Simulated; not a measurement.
Consider the ligand exchange at the In–Se bond: `[Cl][InH][SeH]` + `CC(C)N` → `CC(C)[NH][InH][Cl]` + H₂Se.

Computed with an electronic-structure code on PBE0-D4/def2-TZVP structures; ΔE is electronic, products minus reactants. CCSD(T)/CBS adds triple-zeta CCSD(T) − MP2 to the extrapolated MP2 energy (def2 sets, frozen cores). Functionals use def2-TZVPP. Elements past krypton have def2 core potentials. For In, Se outer-core shells are correlated without core-valence functions, which leaves a few kJ/mol of doubt a bond. Scalar relativity is left out up to krypton. One conformer a species, not always the lowest.

`[Cl][InH][SeH]`:

Cartesian coordinates in Å:
```
Cl -0.485 2.557 -0.772
In 0.088 0.558 0.278
Se -0.430 -1.389 -1.178
H 0.762 0.608 1.839
H 0.065 -2.334 -0.167
```

`CC(C)N`:

Cartesian coordinates in Å:
```
C 0.586 1.209 0.350
C -0.157 0.067 -0.317
C 0.596 -1.242 -0.175
N -1.467 -0.072 0.309
H 0.041 2.152 0.242
H 0.704 1.008 1.417
H 1.575 1.344 -0.094
H -0.234 0.297 -1.394
H 1.585 -1.176 -0.632
H 0.058 -2.062 -0.659
H 0.714 -1.494 0.883
H -2.004 0.781 0.205
H -1.997 -0.812 -0.135
```

`CC(C)[NH][InH][Cl]`:

```xyz
15

C     0.090    0.253    1.462
C    -0.626   -0.388    0.290
C    -1.754    0.503   -0.212
N     0.311   -0.705   -0.766
In    2.230   -0.219   -0.984
Cl    2.852   -0.962   -3.120
H     0.881   -0.396    1.848
H    -0.604    0.457    2.279
H     0.539    1.208    1.164
H    -1.077   -1.324    0.656
H    -2.266    0.042   -1.061
H    -1.357    1.467   -0.541
H    -2.497    0.680    0.571
H    -0.126   -1.118   -1.577
H     3.405    0.503   -0.008
```

H₂Se:

```xyz
3

Se   -0.313    0.238    0.560
H     0.170    0.849   -0.683
H     0.143   -1.086    0.123
```

Problem. Is it downhill or uphill in electronic energy at CCSD(T)/CBS, and by how much? (An estimate is asked.)

Solution. The program gave: Uphill: ΔE = +90.7 kJ/mol.

Problem. What do these levels give: PBE-D4, PBE0-D4, ωB97M-V, B2PLYP, PBE, r2SCAN, MP2/def2-TZVPP, SCS-MP2/def2-TZVPP, MP2/def2-QZVPP, HF/CBS(def2), MP2/CBS(def2), CCSD/CBS(def2)? (Best estimate.)

Solution. Computed: PBE-D4 96.0, PBE0-D4 102.0, ωB97M-V 95.9, B2PLYP 97.7, PBE 100.9, r2SCAN 99.3, MP2/def2-TZVPP 89.8, SCS-MP2/def2-TZVPP 90.4, MP2/def2-QZVPP 90.4, HF/CBS(def2) 116.3, MP2/CBS(def2) 91.5, CCSD/CBS(def2) 94.5 kJ/mol.

Largest T1 diagnostic among the species: 0.014.

In def2-TZVPP, CCSD(T) changes the Hartree–Fock value by −28.4 kJ/mol (the triples alone add −3.8 kJ/mol) and MP2 changes it by −27.6 kJ/mol. From PBE to PBE0 (25 % exact exchange), in def2-TZVPP and without D4, ΔE moves by +5.5 kJ/mol.

Wall-clock times of runs on species here (3 to 15 atoms): PBE-D4/def2-TZVPP single point (4 runs), 0.8 to 7 s each on 2 to 4 threads, plus one NVIDIA H100 GPU for one of the runs; B97M-V/def2-TZVPP single point (3 runs), 2.3 to 12 s each on 2 to 4 threads; CCSD(T)/def2-QZVPP single point, 7.5 s on 2 threads; MP2/def2-QZVPP single point (3 runs), 12 to 19 s each on 2 to 4 threads, plus one NVIDIA H100 GPU for one of the runs; PBE0-D4/def2-TZVP relaxation (4 runs), 3.7 to 61 s each on 2 to 4 threads, plus one NVIDIA H100 GPU for one of the runs; PBE0-D4/def2-TZVP vibrational analysis (3 runs), 4.5 s to 1.7 min each on 2 to 4 threads. They ran on AMD EPYC 7R13 or Arm Neoverse V2 (where recorded). Some hosts and some GPUs were shared, so the times are rough. The program was a development build.
